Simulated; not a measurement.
Species: Fl XIV. Configuration: [Rn] 5f13 6d2 (not the ground configuration).

All-electron calculation, scalar-relativistic Kohn-Sham, PBE, spin-polarised, spherical densities, finite nucleus; open shells are filled with parallel spins first (spin-orbit coupling, left out, can overturn this in heavy ions); Fermi nuclear charge, rms radius 6.1 fm (estimated from 0.836 A^(1/3) + 0.57 fm). Program: a radial shooting solver on a logarithmic mesh with Libxc functionals.

Energy parts (Ry):
| part | energy |
|---|---|
| total | -98363.1388 |
| kinetic | 132357.4616 |
| electron-nucleus | -262405.1272 |
| Hartree | 33079.6633 |
| exchange-correlation | -1395.1365 |

Orbitals (lengths in bohr, moments of r in powers of bohr; r(90%) holds 90 % of the orbital's charge):
orbital,occ.,eigenvalue (Ry),r(90%),<r^2>
1s down,1,-14850.80,0.0181,0.0001318
1s up,1,-14850.80,0.0181,0.0001318
2s up,1,-3064.194,0.0632,0.001911
2s down,1,-3064.182,0.0631,0.001911
2p up,3,-2275.578,0.0669,0.002035
2p down,3,-2275.565,0.0669,0.002034
3s up,1,-837.2093,0.154,0.01249
3s down,1,-837.1825,0.154,0.01249
3p up,3,-627.3882,0.172,0.01526
3p down,3,-627.3581,0.172,0.01526
3d up,5,-504.7817,0.164,0.01310
3d down,5,-504.7525,0.164,0.01310
4s up,1,-253.1754,0.318,0.05572
4s down,1,-253.1505,0.318,0.05572
4p up,3,-185.3216,0.361,0.07152
4p down,3,-185.3015,0.361,0.07152
4d up,5,-138.7052,0.381,0.07723
4d down,5,-138.6816,0.381,0.07721
4f up,7,-96.11537,0.373,0.06942
4f down,7,-96.08411,0.373,0.06940
5s up,1,-78.92309,0.613,0.2128
5s down,1,-78.84455,0.613,0.2128
5p up,3,-56.16102,0.715,0.2877
5p down,3,-56.07275,0.715,0.2876
5d up,5,-38.96946,0.815,0.3642
5d down,5,-38.87768,0.814,0.3638
6s up,1,-27.48286,1.20,0.8165
6s down,1,-27.35153,1.19,0.8130
5f up,7,-23.23061,0.971,0.4914
5f down,6,-23.12802,0.969,0.4896
6p up,3,-20.65241,1.43,1.170
6p down,3,-20.47775,1.43,1.167
6d up,2,-15.18934,1.72,1.668
6d down,0,-14.99819,1.72,1.672

The highest occupied level is 6d up at -206.66 eV. The density falls to 0.001 e/bohr^3 at r = 2.37 bohr. Spin moment in Bohr magnetons: 3. Summed over all electrons, <r^2> = 26.69 bohr^2, which gives a Langevin (diamagnetic) susceptibility term of -21.1 x 10^-6 cm^3/mol. The spin density at the nucleus is -211.4 e/bohr^3 (1s -1.6, 2s -22.2, 3s -22.3, 4s 39.0, 5s -63.0, 6s -141.2).

Cost: the run behind this needed 0.58 s of wall time on one thread (processor not recorded).
